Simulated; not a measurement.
Consider the formal exchange of groups at the Si–C bond: `B[SiH](C)C` + SiH₄ → `B[SiH](C)[SiH3]` + CH₄.

Calculated with an electronic-structure code (gas phase, PBE0-D4/def2-TZVP geometries, no zero-point term in ΔE). CBS: MP2 limit from def2 TZ/QZ plus the TZ coupled-cluster correction, frozen cores. This one scheme is used for every species.

| species | HF/CBS(def2) energy (Eh) |
| --- | --- |
| `B[SiH](C)C` | -394.64064 |
| SiH₄ | -291.26912 |
| `B[SiH](C)[SiH3]` | -645.69315 |
| CH₄ | -40.21695 |

Task: Work out ΔE.

Result: ΔE = (-645.69315) + (-40.21695) − (-394.64064) − (-291.26912) = -0.00034 Eh = -0.9 kJ/mol. CCSD(T)/CBS gives -17.1 kJ/mol.

Largest T1 diagnostic among the species: 0.013.

From PBE to PBE0 (25 % exact exchange), in def2-TZVPP and without D4, ΔE moves by +5.7 kJ/mol. In def2-TZVPP, CCSD(T) changes the Hartree–Fock value by −14.6 kJ/mol (the triples alone add −2.9 kJ/mol) and MP2 changes it by −11.1 kJ/mol. The D4 term adds −3.3 kJ/mol with B3LYP and −1.9 kJ/mol with PBE0; it sums over pairs of atoms, weighted by their polarisabilities, and B3LYP, whose exchange is more repulsive, gets the larger term.

B3LYP here is the variant with VWN-RPA as its local correlation; programs differ in this.

Wall times of runs on species here (5 to 13 atoms): PBE0-D4/def2-TZVPP single point (4 runs), 0.25 to 3.3 s each; CCSD(T)/def2-TZVPP single point (4 runs), 0.55 s to 1.9 min each. They ran on 2 to 4 threads of Arm Neoverse V1 or Intel Xeon Platinum 8375C (where recorded). Some hosts were shared, so the times are rough. The program was a development build.
